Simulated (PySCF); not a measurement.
Compound: C7H6FN.
Numbering: `[CH:1]#[C:2]/[C:3]([F:4])=[CH:5]\[C:6]1=[N:7][CH2:8][CH2:9]1` (hydrogens: H10 on C1; H11 on C5; H12, H13 on C8; H14, H15 on C9)

Cartesian coordinates in Å at the GFN2-xTB level; atoms count from 1:
```xyz
15
C7H6FN angstrom
C     -2.456    1.041   -1.135
C     -2.082    0.075   -0.526
C     -1.725   -1.086    0.188
F     -2.750   -1.936    0.411
C     -0.501   -1.401    0.643
C      0.647   -0.573    0.459
N      1.861   -0.788    0.857
C      2.324    0.480    0.277
C      0.881    0.752   -0.205
H     -2.747    1.898   -1.667
H     -0.354   -2.327    1.180
H      3.069    0.331   -0.504
H      2.714    1.163    1.031
H      0.380    1.604    0.251
H      0.735    0.773   -1.283
```

Computed geometry: GFN2-xTB, gas phase.

Take the most abundant isotopes and a rigid rotor. The values belong to one conformer with, in the numbering `[CH:1]#[C:2]/[C:3]([F:4])=[CH:5]\[C:6]1=[N:7][CH2:8][CH2:9]1`, C3–C5–C6–N7 180°.

Question: What are A, B and C (MHz)?

Answer: Ia = 160.10, Ib = 458.45, Ic = 612.16 u·Å²; 505379 MHz·u·Å²/I gives A = 3157, B = 1102, C = 825.6 MHz.

Question: What kind of rotor is it?

Answer: An asymmetric top. Ray's parameter κ = (2B − A − C)/(A − C) = -0.763; −1 is the prolate and +1 the oblate limit.

Question: Is it planar, by Δ = Ic − Ia − Ib?

Answer: Not planar: Δ = Ic − Ia − Ib = -6.39 u·Å². For a rigid frame Δ = −2 Σ m c², so Σ m c² = 3.20 u·Å² lies off the ab plane, practically all of it from hydrogen. The atom farthest from that plane is 0.89 Å away.

Question: Give the other two planar moments, Paa and Pbb, and the rms extents of the mass along the axes.

Answer: Paa = Σ m a² = (Ib + Ic − Ia)/2 = 455.26 and Pbb = Σ m b² = (Ia + Ic − Ib)/2 = 156.91 u·Å². With the mass M = 123.05 u, the rms extents √(P/M) along a, b and c are 1.92, 1.13, 0.16 Å.

Question: Where do the levels up to J = 2 lie, in K?

Answer: Above 0(0,0), as E/k:
J = 1: 1(0,1) 0.093, 1(1,1) 0.191, 1(1,0) 0.204
J = 2: 2(0,2) 0.276, 2(1,2) 0.363, 2(1,1) 0.403, 2(2,1) 0.698, 2(2,0) 0.700

Stationary, but not proved a minimum. Constants of a rigid frame at the computed geometry: no zero-point averaging, no centrifugal distortion.

Cost: the B3LYP/pcJ-1 indirect spin-spin coupling run behind this (15 atoms in its input) took 1.9 min of wall time on one thread (processor not recorded).
